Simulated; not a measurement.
All-electron atom: Kr XIX in [Ar]. Method: scalar-relativistic Kohn-Sham, LDA (Slater exchange, Perdew-Zunger correlation), spin-unpolarised, spherical densities, point nucleus; computed with a radial shooting solver on a logarithmic mesh with Libxc functionals.

Local quantities along the radius. ELF = 1/(1 + alpha^2) is the electron localisation function; alpha = (tau - tau_W)/tau_unif compares the Pauli kinetic energy density with that of the uniform gas. tau is taken from the large components.

r (bohr),ELF,alpha
0.001952,1.000,0.02083
0.002183,1.000,0.02101
0.002422,1.000,0.02125
0.002709,1.000,0.02162
0.00303,1.000,0.02209
0.003389,0.999,0.02269
0.003791,0.999,0.02344
0.00424,0.999,0.02435
0.004743,0.999,0.02546
0.005305,0.999,0.02680
0.005934,0.999,0.02844
0.006584,0.999,0.03027
0.007364,0.999,0.03266
0.008237,0.999,0.03558
0.009213,0.998,0.03920
0.01031,0.998,0.04372
0.01153,0.998,0.04941
0.01289,0.997,0.05667
0.01442,0.996,0.06606
0.01613,0.994,0.07839
0.0179,0.991,0.09349
0.02002,0.987,0.1153
0.02239,0.979,0.1454
0.02504,0.966,0.1875
0.02801,0.942,0.2473
0.03133,0.900,0.3328
0.03505,0.829,0.4546
0.0392,0.720,0.6240
0.04384,0.583,0.8464
0.04865,0.458,1.087
0.05441,0.360,1.334
0.06086,0.312,1.484
0.06808,0.318,1.465
0.07614,0.375,1.291
0.08517,0.477,1.046
0.09526,0.600,0.8166
0.1066,0.708,0.6421
0.1192,0.782,0.5272
0.1322,0.821,0.4677
0.1479,0.831,0.4517
0.1654,0.801,0.4984
0.1851,0.701,0.6538
0.207,0.489,1.022
0.2315,0.254,1.713
0.259,0.144,2.435
0.2896,0.155,2.333
0.324,0.303,1.518
0.3595,0.561,0.8849
0.4021,0.778,0.5335
0.4497,0.869,0.3882
0.503,0.895,0.3420
0.5626,0.890,0.3518
0.6293,0.856,0.4103
0.7039,0.777,0.5350
0.7873,0.623,0.7782
0.8806,0.384,1.268
0.9771,0.168,2.224
1.093,0.045,4.625
1.222,0.008,11.11
1.367,0.001,31.31
1.529,0.000,105.2

On this mesh the ELF has minima near r = 0.061, 0.26 bohr, which separate the shells, and maxima near 0.15 (0.83), 0.50 (0.90).

Self-consistent cycle (total energy in hartree, residual of the potential): 1: -2598.010061, 3e+01; 2: -2605.606667, 2e+01; 3: -2611.414427, 3e-01; 4: -2611.423694, 2e-01; 5: -2611.422433, 3e-03; 6: -2611.422456, 5e-05; 7: -2611.422457, 7e-05; 8: -2611.422457, 3e-05; 9: -2611.422457, 9e-06; 10: -2611.422457, 3e-06; 11: -2611.422457, 1e-07; 12: -2611.422457, 5e-09.

The run behind this took 0.08 s of wall time on one thread (processor not recorded).
